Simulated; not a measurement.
Reaction (germylene formation by 1,1-elimination): `[SiH3][C](=S)[GeH3]` → `[SiH3]C=S` + `[GeH2]`

Program: an electronic-structure code. Geometries: PBE0-D4/def2-TZVP. ΔE: electronic, gas phase. CBS: MP2 limit from def2 TZ/QZ plus the TZ coupled-cluster correction, frozen cores. DFT in def2-TZVPP. B3LYP here is the variant with VWN-RPA as its local correlation; programs differ in this. For Ge outer-core shells are correlated without core-valence functions, which leaves a few kJ/mol of doubt a bond. Scalar relativity is left out up to krypton.

| level | ΔE (kJ/mol) | difference from CCSD(T)/CBS |
| --- | --- | --- |
| r2SCAN-D4 | 170.5 | 10.1 |
| PBE0-D4 | 163.6 | 3.2 |
| ωB97X-V | 160.0 | -0.4 |
| ωB97M-V | 146.7 | -13.7 |
| r2SCAN | 167.9 | 7.5 |
| PBE0 | 154.5 | -5.9 |
| B3LYP | 124.4 | -36.0 |
| HF/def2-TZVPP | 118.2 | -42.2 |
| MP2/def2-TZVPP | 183.4 | 23.0 |
| SCS-MP2/def2-TZVPP | 165.8 | 5.4 |
| CCSD/def2-TZVPP | 155.3 | -5.1 |
| CCSD(T)/def2-TZVPP | 163.5 | 3.1 |
| MP2/def2-QZVPP | 181.2 | 20.8 |
| SCS-MP2/def2-QZVPP | 164.4 | 4.0 |
| HF/CBS(def2) | 116.8 | -43.6 |
| CCSD/CBS(def2) | 152.2 | -8.2 |
| CCSD(T)/CBS | 160.4 | 0 |

Largest T1 diagnostic among the species: 0.015.

The D4 term adds +16.9 kJ/mol with B3LYP and +9.2 kJ/mol with PBE0; it sums over pairs of atoms, weighted by their polarisabilities, and B3LYP, whose exchange is more repulsive, gets the larger term. In def2-TZVPP, CCSD(T) changes the Hartree–Fock value by +45.3 kJ/mol (the triples alone add +8.2 kJ/mol) and MP2 changes it by +65.3 kJ/mol.

CCSD(T)/CBS has its own doubt, a few kJ/mol and more with outer-core shells, so smaller differences from it don't rank the levels.

Wall-clock times of runs on species here (3 to 10 atoms): PBE0-D4/def2-TZVPP single point (3 runs), 0.55 to 4 s each on 2 to 4 threads; CCSD(T)/def2-QZVPP single point, 6.5 s on 2 threads; MP2/def2-QZVPP single point (2 runs), 13 to 29 s each on 2 to 4 threads; PBE0-D4/def2-TZVP vibrational analysis (2 runs), 3 to 59 s each on 2 threads. The processor was Arm Neoverse V1 (where recorded). Some hosts were shared with other jobs. The program was a development build.
